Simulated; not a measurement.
Program: an electronic-structure code.

input.yaml

```yaml
crystal:
  periodic: [false, false, false]
  atoms:
    - { symbol: Ta, position_ang: [-0.508861, 0.780708, -0.074973] }
    - { symbol: F, position_ang: [1.214143, 1.58967, -0.018872] }
    - { symbol: "N", position_ang: [-0.174771, 0.107705, 1.770578] }
    - { symbol: H, position_ang: [-0.792097, -0.537358, 2.274373] }
    - { symbol: H, position_ang: [0.6743, 0.300148, 2.312084] }
    - { symbol: "N", position_ang: [0.11709, -0.330391, -1.59894] }
    - { symbol: H, position_ang: [-0.409755, -1.121884, -1.982857] }
    - { symbol: H, position_ang: [1.070074, -0.303348, -1.977179] }
    - { symbol: F, position_ang: [-1.402611, 2.434841, -0.385652] }
    - { symbol: F, position_ang: [-2.119347, -0.235432, -0.073124] }
    - { symbol: Si, position_ang: [1.771746, -2.820224, 1.388969] }
    - { symbol: H, position_ang: [0.558359, -3.045712, 0.533386] }
    - { symbol: H, position_ang: [2.6326, -4.053588, 1.361179] }
    - { symbol: H, position_ang: [1.356128, -2.555514, 2.808901] }
    - { symbol: H, position_ang: [2.564401, -1.656822, 0.864827] }
basis:
  gaussian: { orbitals: def2-SVP }
hamiltonian:
  xc: pbe
neb:
  order_check: false
  images: 5
  f_tol: 0.2
  max_iterations: 8
  final_atoms:
    - { symbol: Ta, position_ang: [-0.36494076, -0.01392352, 0.19546649] }
    - { symbol: F, position_ang: [1.97727171, 0.29131741, 0.15537658] }
    - { symbol: "N", position_ang: [-0.27924182, 0.16988217, 2.20446552] }
    - { symbol: H, position_ang: [-0.05679089, -0.49005986, 2.9564341] }
    - { symbol: H, position_ang: [-0.30442591, 1.12311187, 2.59878905] }
    - { symbol: "N", position_ang: [0.18798627, -0.67291587, -1.63442349] }
    - { symbol: H, position_ang: [-0.47266971, -1.19654006, -2.22577697] }
    - { symbol: H, position_ang: [1.13228185, -0.83014207, -2.00540899] }
    - { symbol: F, position_ang: [-0.14636288, 1.88284483, 0.1497744] }
    - { symbol: F, position_ang: [-2.15647697, -0.51187254, -0.08165741] }
    - { symbol: Si, position_ang: [0.84348053, -2.31645005, 0.97895812] }
    - { symbol: H, position_ang: [0.80727563, -3.57616827, 0.14426384] }
    - { symbol: H, position_ang: [2.3618145, -1.95422891, 0.8604788] }
    - { symbol: H, position_ang: [0.79242936, -2.73994981, 2.43210148] }
    - { symbol: H, position_ang: [2.22976808, -0.61210631, 0.47385849] }
  initial_path:
    images:
      - { positions_ang: [[-0.508861, 0.780708, -0.074973], [1.214143, 1.58967, -0.018872], [-0.174771, 0.107705, 1.770578], [-0.792097, -0.537358, 2.274373], [0.6743, 0.300148, 2.312084], [0.11709, -0.330391, -1.59894], [-0.409755, -1.121884, -1.982857], [1.070074, -0.303348, -1.977179], [-1.402611, 2.434841, -0.385652], [-2.119347, -0.235432, -0.073124], [1.771746, -2.820224, 1.388969], [0.558359, -3.045712, 0.533386], [2.6326, -4.053588, 1.361179], [1.356128, -2.555514, 2.808901], [2.564401, -1.656822, 0.864827]] }
      - { positions_ang: [[-0.33653476, 0.52325444, -0.04796128], [1.57206802, 1.05287279, -0.01325503], [-0.11130989, 0.07030575, 1.902389], [-0.60787219, -0.65454684, 2.41346562], [0.54097504, 0.49131129, 2.44150468], [0.0782677, -0.21319819, -1.78392222], [-0.48033786, -0.96535488, -2.21715272], [0.91973996, 0.03142555, -2.21212068], [-1.24689183, 2.18718909, -0.25065327], [-1.73894537, -0.70714932, -0.04887514], [1.47633664, -2.64972102, 1.40420531], [0.38933969, -3.18058475, 0.71264984], [2.5136949, -3.56721955, 1.2717683], [1.16341717, -2.39227196, 2.82937703], [2.41945178, -1.47351339, 0.80128055]] }
      - { positions_ang: [[-0.16420853, 0.26580089, -0.02094955], [1.92999304, 0.51607558, -0.00763807], [-0.04784879, 0.0329065, 2.03420001], [-0.42364738, -0.77173568, 2.55255825], [0.40765007, 0.68247458, 2.57092536], [0.0394454, -0.09600539, -1.96890444], [-0.55092072, -0.80882577, -2.45144844], [0.76940592, 0.3661991, -2.44706236], [-1.09117265, 1.93953717, -0.11565454], [-1.35854373, -1.17886665, -0.02462628], [1.18092727, -2.47921804, 1.41944162], [0.22032038, -3.3154575, 0.89191368], [2.39478981, -3.08085109, 1.18235761], [0.97070634, -2.22902992, 2.84985306], [2.27450255, -1.29020479, 0.7377341]] }
      - { positions_ang: [[0.00811771, 0.00834733, 0.00606217], [2.28791806, -0.02072163, -0.0020211], [0.01561232, -0.00449275, 2.16601101], [-0.23942257, -0.88892452, 2.69165087], [0.27432511, 0.87363786, 2.70034604], [0.0006231, 0.02118742, -2.15388666], [-0.62150358, -0.65229665, -2.68574416], [0.61907188, 0.70097264, -2.68200404], [-0.93545348, 1.69188526, 0.01934419], [-0.9781421, -1.65058397, -0.00037742], [0.88551791, -2.30871506, 1.43467794], [0.05130107, -3.45033025, 1.07117752], [2.27588471, -2.59448264, 1.09294691], [0.77799552, -2.06578787, 2.8703291], [2.12955333, -1.10689618, 0.67418765]] }
      - { positions_ang: [[-0.11623511, 0.00092372, 0.06919695], [2.18436928, 0.08329138, 0.05044479], [-0.0826724, 0.05363222, 2.17882918], [-0.17854534, -0.75596963, 2.77991195], [0.08140811, 0.95679587, 2.66649371], [0.06307749, -0.21018034, -1.98073227], [-0.57189229, -0.83371112, -2.53242177], [0.79014187, 0.19060107, -2.45647236], [-0.67242328, 1.75553845, 0.06282092], [-1.37092039, -1.2710135, -0.02747075], [0.87150545, -2.31129339, 1.28277133], [0.30329259, -3.49227626, 0.76220629], [2.30452798, -2.38106473, 1.01545754], [0.7828068, -2.29050852, 2.72425322], [2.16295824, -0.94196622, 0.60741127]] }
      - { positions_ang: [[-0.24058794, -0.0064999, 0.13233172], [2.08082049, 0.18730439, 0.10291069], [-0.18095711, 0.1117572, 2.19164735], [-0.11766812, -0.62301475, 2.86817303], [-0.1115089, 1.03995387, 2.63264138], [0.12553188, -0.44154811, -1.80757788], [-0.522281, -1.01512559, -2.37909937], [0.96121186, -0.3197705, -2.23094067], [-0.40939308, 1.81919164, 0.10629766], [-1.76369868, -0.89144302, -0.05456408], [0.85749299, -2.31387172, 1.13086472], [0.55528411, -3.53422227, 0.45323506], [2.33317124, -2.16764682, 0.93796817], [0.78761808, -2.51522916, 2.57817735], [2.19636316, -0.77703627, 0.54063488]] }
      - { positions_ang: [[-0.36494076, -0.01392352, 0.19546649], [1.97727171, 0.29131741, 0.15537658], [-0.27924182, 0.16988217, 2.20446552], [-0.05679089, -0.49005986, 2.9564341], [-0.30442591, 1.12311187, 2.59878905], [0.18798627, -0.67291587, -1.63442349], [-0.47266971, -1.19654006, -2.22577697], [1.13228185, -0.83014207, -2.00540899], [-0.14636288, 1.88284483, 0.1497744], [-2.15647697, -0.51187254, -0.08165741], [0.84348053, -2.31645005, 0.97895812], [0.80727563, -3.57616827, 0.14426384], [2.3618145, -1.95422891, 0.8604788], [0.79242936, -2.73994981, 2.43210148], [2.22976808, -0.61210631, 0.47385849]] }
  n_images: 5
```

Run as:

```bash
$ dft run input.yaml --threads 4 --pin off --max-ram 5120MiB --backend cpu --events-out ev --progress --plain --runs-dir out
```

What happens when this is run?

The program refused the input.

```
Error: YAML parse error: error: line 53 column 3: unknown field `n_images`, expected one of images, spring, climbing, order_check, relax_end_points, f_tol, exx_force_gate, max_iterations, max_displacement, density_extrapolation, optimiser, initial_path, freeze_fraction, magnetization_jump, magnetization_bend, levels_near_fermi, parallel_images, constraints, final_atoms
  --> <input>:53:3
   |
51 |       - { positions_ang: [[-0.24058794, -0.0064999, 0.13233172], [2…
52 |       - { positions_ang: [[-0.36494076, -0.01392352, 0.19546649], […
53 |   n_images: 5
   |   ^ unknown field `n_images`, expected one of images, spring, climbing, order_check, relax_end_points, f_tol, exx_force_gate, max_iterations, max_displacement, density_extrapolation, optimiser, initial_path, freeze_fraction, magnetization_jump, magnetization_bend, levels_near_fermi, parallel_images, constraints, final_atoms
```

The PBE/def2-SVP path search behind this (15 atoms in its input) lasted 0.02 s of wall time on 4 threads of Arm Neoverse V1. The host was shared, so the time is rough. The program was a development build.
